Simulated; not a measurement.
Species: adamantane-like cage (HGe)3(ethylGe)O6 (charge 0, multiplicity 1), formula C2H8Ge4O6.

Task: How many basis functions does frozen-core CCSD(T)/def2-SVP // PBE0-D3(BJ)/def2-SVP run with an electronic-structure code use, how many core orbitals are frozen, and how many electrons are correlated?

Result: 280 basis functions and 44 frozen orbitals, which leaves 108 correlated electrons (filled d shells below the valence shell are correlated). Core time is of the order of hours.
